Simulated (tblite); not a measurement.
Compound: C₅H₁₁FGaN.
Bonds: C1–C2 (double), C2–C3, C3–Ga4, Ga4–F5, Ga4–N6, N6–C7, N6–C8. Hydrogens: H9, H10 on C1; H11 on C2; H12, H13 on C3; H14, H15, H16 on C7; H17, H18, H19 on C8.

Computed with GFN2-xTB (tblite), gas phase: L-BFGS steps from a force-field or distance-geometry start until the largest atomic force falls under 0.01 eV/Å.

Step 7: E = -684.8989 eV
```
atom  x, y, z in Å  |  force x, y, z in eV/Å
C1      3.5848    1.3320   -0.4603   -0.051  -0.160   0.008
C2      2.8504    0.2358   -0.6349    0.003   0.189   0.002
C3      1.4718    0.1706   -0.1099    0.234   0.069   0.171
Ga4    -0.3249   -0.0541   -1.1399    0.165  -0.020  -0.228
F5     -0.9305   -0.2534   -2.8221    0.077   0.086   0.107
N6     -1.5809    0.1866    0.2987    0.119  -0.012  -0.126
C7     -1.4598   -0.8118    1.3578   -0.092  -0.126   0.107
C8     -2.9579    0.4504   -0.0711   -0.146  -0.050  -0.084
H9      3.1579    2.1959    0.0343    0.133  -0.071  -0.114
H10     4.6223    1.4046   -0.7464   -0.126  -0.041  -0.083
H11     3.2587   -0.6521   -1.1158   -0.087   0.193   0.113
H12     1.2080    1.1143    0.3858    0.067  -0.129   0.078
H13     1.3625   -0.6383    0.6240    0.056   0.031  -0.145
H14    -1.5043   -1.8358    0.9757   -0.005  -0.151   0.088
H15    -0.5210   -0.6733    1.9011   -0.110   0.019  -0.064
H16    -2.2892   -0.7052    2.0544    0.000   0.173   0.174
H17    -3.5953   -0.4098    0.1289   -0.213  -0.082   0.037
H18    -3.3389    1.3233    0.4713   -0.009  -0.054   0.083
H19    -3.0236    0.6599   -1.1392   -0.017   0.137  -0.124
```

Step 8: E = -684.9146 eV
```
atom  x, y, z in Å  |  force x, y, z in eV/Å
C1      3.5909    1.3307   -0.4650   -0.028  -0.054   0.042
C2      2.8499    0.2381   -0.6316    0.040   0.174  -0.036
C3      1.4719    0.1702   -0.1042    0.292   0.087   0.161
Ga4    -0.3226   -0.0492   -1.1557    0.132  -0.040  -0.040
F5     -0.9312   -0.2499   -2.8338    0.080   0.089   0.089
N6     -1.5850    0.1788    0.2952    0.038  -0.108  -0.126
C7     -1.4634   -0.8171    1.3635   -0.091  -0.010  -0.070
C8     -2.9668    0.4475   -0.0726    0.041  -0.064  -0.075
H9      3.1720    2.1988    0.0288    0.087  -0.070  -0.094
H10     4.6295    1.4139   -0.7521   -0.191  -0.129  -0.094
H11     3.2534   -0.6496   -1.1142   -0.065   0.149   0.094
H12     1.2132    1.1071    0.4026    0.026  -0.060   0.057
H13     1.3705   -0.6393    0.6288    0.017  -0.019  -0.171
H14    -1.5129   -1.8453    0.9911    0.008  -0.097   0.080
H15    -0.5203   -0.6686    1.8951   -0.119  -0.019  -0.027
H16    -2.2915   -0.6980    2.0583    0.005   0.166   0.196
H17    -3.6077   -0.4121    0.1213   -0.187  -0.052   0.045
H18    -3.3352    1.3211    0.4780   -0.042  -0.086   0.047
H19    -3.0244    0.6625   -1.1411   -0.045   0.141  -0.078
```

**Question.** Estimate the geometry and energy of step 9. (The exact step hangs on the optimiser's Hessian estimate; all steps are aligned on step 8, rigid shifts and turns removed.)

**Answer.** E = -684.9298 eV, largest force 0.277 eV/Å
```
atom  x, y, z in Å  |  force x, y, z in eV/Å
C1      3.5968    1.3291   -0.4685    0.020   0.084   0.047
C2      2.8492    0.2429   -0.6292    0.059   0.100  -0.050
C3      1.4771    0.1717   -0.0962    0.221   0.084   0.096
Ga4    -0.3164   -0.0455   -1.1717    0.099  -0.051   0.169
F5     -0.9300   -0.2446   -2.8424    0.074   0.088   0.041
N6     -1.5885    0.1691    0.2895   -0.067  -0.199  -0.118
C7     -1.4690   -0.8223    1.3679   -0.081   0.086  -0.181
C8     -2.9750    0.4432   -0.0757    0.161  -0.069  -0.057
H9      3.1869    2.2003    0.0219    0.017  -0.001  -0.032
H10     4.6326    1.4198   -0.7598   -0.157  -0.193  -0.122
H11     3.2472   -0.6440   -1.1107   -0.017   0.052   0.038
H12     1.2189    1.0994    0.4199   -0.012   0.046   0.068
H13     1.3785   -0.6410    0.6298   -0.010  -0.098  -0.153
H14    -1.5208   -1.8565    1.0072   -0.005  -0.016   0.084
H15    -0.5223   -0.6646    1.8888   -0.110  -0.053   0.002
H16    -2.2934   -0.6874    2.0659    0.035   0.139   0.153
H17    -3.6230   -0.4150    0.1152   -0.107   0.018   0.019
H18    -3.3324    1.3168    0.4852   -0.051  -0.134  -0.004
H19    -3.0261    0.6682   -1.1446   -0.070   0.118   0.000
```

The energy changes by -0.0152 eV. The first-order estimate −F·Δx gives -0.0213 eV and the mean of the old and new forces, exact on a quadratic surface, -0.0152 eV. The step makes an angle of 59° with the force vector and moves no atom by more than 0.021 Å.

The cost below is that of the whole relaxation. The run took 1.4 s on Arm Neoverse N1, one thread, shared host.
